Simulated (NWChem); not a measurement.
```tsv
	SMILES	formula	geometry optimised at
A	[Cl][ZrH2][Cl]	ZrH2Cl2	PBE0/def2-SVP
B	[OH][Ta]([F])([F])([F])[F]	TaHOF4	PBE0/def2-SVP
C	C[SiH2][SiH3]	CH8Si2	PBE0/def2-SVP
D	[SnH][SiH3]	SnSiH4, singlet	PBE0/def2-SVP
```

**Question.** Rank by dipole moment, lowest first, as NWChem gives it at B3LYP/def2-TZVP; def2 core potentials past Kr. Flexible species stand in one conformer each, which need not be the lowest.

**Answer.** A (0.25 D), C (0.91 D), D (1.26 D), B (3.43 D)
